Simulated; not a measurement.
Consider the formal exchange of groups at the Se–C bond: `OC#C[SeH]` + `[CH3][AlH][SiH3]` → `[CH3][AlH][SiH2][SeH]` + `C#CO`.

Calculated with an electronic-structure code (gas phase, PBE0-D4/def2-TZVP geometries, no zero-point term in ΔE). CCSD(T)/CBS is the MP2 limit (def2-TZVPP, def2-QZVPP) plus CCSD(T) − MP2 in def2-TZVPP, frozen cores. This one scheme is used for every species. Functionals use def2-TZVPP. B3LYP here is the variant with VWN-RPA as its local correlation; programs differ in this. For Se outer-core shells are correlated without core-valence functions, which leaves a few kJ/mol of doubt a bond. Scalar relativity is left out up to krypton. Each species was taken in one conformer, which may not be the lowest.

Q: Is it downhill or uphill in electronic energy at CCSD(T)/CBS, and by how much? (Estimate.)

A: Computed: Downhill: ΔE = -107.8 kJ/mol.

Q: What do these levels give: ωB97X-V, r2SCAN, B3LYP, LC-ωPBE, MP2/def2-TZVPP, SCS-MP2/def2-QZVPP? (Best estimate.)

A: Computed: ωB97X-V -98.9, r2SCAN -100.0, B3LYP -95.0, LC-ωPBE -98.5, MP2/def2-TZVPP -100.5, SCS-MP2/def2-QZVPP -102.1 kJ/mol.

Largest T1 diagnostic among the species: 0.013.

From BLYP to BHLYP (50 % exact exchange), in def2-TZVPP and without D4, ΔE moves by −10.2 kJ/mol. In def2-TZVPP, CCSD(T) changes the Hartree–Fock value by +6.4 kJ/mol (the triples alone add +1.2 kJ/mol) and MP2 changes it by +4.1 kJ/mol.

Wall-clock times of runs on species here (5 to 11 atoms): LC-wPBE/def2-TZVPP single point (3 runs), 0.55 to 2.8 s each; PBE0-D4/def2-TZVP vibrational analysis (4 runs), 10 s to 2.5 min each. They ran on 2 to 4 threads of AMD EPYC 7B13 or Arm Neoverse V2 (where recorded). Some hosts were shared, and the program was a development build.
